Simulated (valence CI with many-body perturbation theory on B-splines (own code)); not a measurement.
Results of a calculation; reference values are marked as such.
# Lr97+: magnetic and hyperfine properties of the levels

Level of theory: relativistic CI+MBPT: four valence electrons over a frozen Dirac-Fock core [He], a basis of 11 s, 11 p, 9 d, 7 f, 5 g, 2 h, 1 i functions for each j, with the one-electron correlation potential Σ1, the two-electron term Σ2, the three-electron term Σ3, Breit, model QED; selected CI, second order for the rest (own B-spline code, finite nucleus).

No measured spectrum was set against this ion. As an estimate, large intervals hold to a few tenths of a per cent, small ones and those within an open d or f shell to about a per cent. Among the levels kept, up to 260 cm⁻¹ of a level comes from second order outside the variational space, and about a tenth of that is noise between levels of different J, which matters for small intervals.

A/g_I is the dipole constant over the nuclear g factor μ/I (μ in nuclear magnetons, uniformly magnetised nucleus), B/Q the quadrupole constant per barn. Both hold the static response of the core; the bare values leave it out. Large factors of s and p1/2 electrons are usually good to 5 to 10 %; those of open d and f shells near neutrality can be off by tens of per cent, and small factors of p3/2, d and f electrons come from cancelling terms and can be off by a factor of two or in sign, in half-filled shells by more. B is blank for J = 1/2, where it vanishes, and for nearly pure S terms. Energies count from the lowest level. Levels with J = 0 are left out.

Levels are named by their leading jj configuration (3d3/2^4 stands for four electrons in 3d with j = 3/2), which in mixed levels can hold well under half, so a name can repeat and another be missing. Letters in brackets count levels of one name in rising energy.

| Level | E (Ry) | g | A/g_I (MHz) | A/g_I bare | B/Q (MHz/b) | B/Q bare |
| --- | --- | --- | --- | --- | --- | --- |
| (2s^2 2p1/2 2p3/2) J=1 | 521.5 | 1.438 | -1.01e+07 | -1.00e+07 | 2710000 | 2710000 |
| (2s^2 2p1/2 2p3/2) J=2 | 522.4 | 1.086 | 1.52e+07 | 1.52e+07 | 5290000 | 5300000 |
| (2s 2p1/2^2 2p3/2) J=2 | 560.4 | 1.428 | 3.72e+07 | 3.69e+07 | 5330000 | 5340000 |
| (2s 2p1/2^2 2p3/2) J=1 | 570.9 | 1.097 | -3.23e+07 | -3.18e+07 | 2850000 | 2860000 |
| (2s^2 2p3/2^2) J=2 | 1050.0 | 1.259 | 2550000 | 2600000 | 118000 | 118000 |
| (2s 2p1/2 2p3/2^2) J=2 [a] | 1079.7 | 1.514 | 2.44e+07 | 2.42e+07 | 367000 | 367000 |
| (2s 2p1/2 2p3/2^2) J=3 | 1082.8 | 1.248 | 3.42e+07 | 3.40e+07 | -7000 | -7060 |
| (2s 2p1/2 2p3/2^2) J=1 [a] | 1094.8 | 1.277 | -4.19e+07 | -4.15e+07 | -1140000 | -1140000 |
| (2s 2p1/2 2p3/2^2) J=2 [b] | 1094.8 | 1.002 | -3560000 | -3350000 | -256000 | -256000 |
| (2s 2p1/2 2p3/2^2) J=1 [b] | 1095.4 | 1.226 | 9.45e+07 | 9.38e+07 | 835000 | 836000 |
| (2p1/2^2 2p3/2^2) J=2 | 1136.0 | 1.263 | 2400000 | 2520000 | 115000 | 116000 |
| (2s 2p3/2^3) J=2 | 1615.8 | 1.411 | 3.76e+07 | 3.73e+07 | -5490000 | -5490000 |
| (2s 2p3/2^3) J=1 | 1626.3 | 1.109 | -3.26e+07 | -3.21e+07 | -2560000 | -2570000 |
| (2p1/2 2p3/2^3) J=1 | 1661.5 | 1.438 | -1.04e+07 | -1.02e+07 | -2710000 | -2710000 |
| (2p1/2 2p3/2^3) J=2 | 1662.5 | 1.082 | 1.52e+07 | 1.52e+07 | -5530000 | -5540000 |
| (2s^2 2p1/2 3s) J=1 | 1758.8 | 1.255 | 4.73e+07 | 4.71e+07 | -24400 | -24400 |
| (2s^2 2p1/2 3p1/2) J=1 | 1769.2 | 0.587 | 3.50e+07 | 3.49e+07 | -5620 | -5620 |
| (2s 2p1/2^2 3s) J=1 | 1795.4 | 1.936 | 9.15e+07 | 9.07e+07 | 4780 | 4790 |
| (2s 2p1/2^2 3p1/2) J=1 | 1807.3 | 1.267 | 7.92e+07 | 7.85e+07 | -9100 | -9100 |
| (2s^2 2p1/2 3p3/2) J=2 | 1926.3 | 1.115 | 1.40e+07 | 1.39e+07 | 1760000 | 1760000 |
| (2s^2 2p1/2 3p3/2) J=1 | 1926.5 | 1.489 | -1.23e+07 | -1.23e+07 | 889000 | 890000 |
| (2s^2 2p1/2 3d3/2) J=2 | 1933.5 | 0.713 | 1.37e+07 | 1.37e+07 | 344000 | 345000 |
| (2s^2 2p1/2 3d3/2) J=1 | 1935.6 | 0.821 | -1.28e+07 | -1.28e+07 | 168000 | 169000 |
| (2s 2p1/2^2 3p3/2) J=2 | 1963.1 | 1.448 | 3.45e+07 | 3.41e+07 | 1710000 | 1710000 |
| (2s 2p1/2^2 3p3/2) J=1 | 1964.2 | 1.148 | -3.45e+07 | -3.42e+07 | 895000 | 896000 |
| (2s^2 2p1/2 3d5/2) J=3 | 1969.0 | 1.068 | 9050000 | 9030000 | 318000 | 320000 |
| (2s^2 2p1/2 3d5/2) J=2 | 1969.1 | 1.281 | -7070000 | -7070000 | 318000 | 319000 |
| (2s 2p1/2^2 3d3/2) J=1 | 1970.6 | 0.480 | -3.50e+07 | -3.47e+07 | 165000 | 165000 |
| (2s 2p1/2^2 3d3/2) J=2 | 1970.9 | 1.058 | 3.58e+07 | 3.55e+07 | 324000 | 325000 |
| (2s 2p1/2^2 3d5/2) J=3 | 2005.1 | 1.295 | 2.38e+07 | 2.36e+07 | 314000 | 315000 |
| (2s 2p1/2^2 3d5/2) J=2 | 2006.8 | 1.043 | -2.35e+07 | -2.32e+07 | 252000 | 254000 |

Timing: the run behind this took 2.9 min of wall time on one thread of Arm Neoverse V1. The host was shared, so the time is rough.
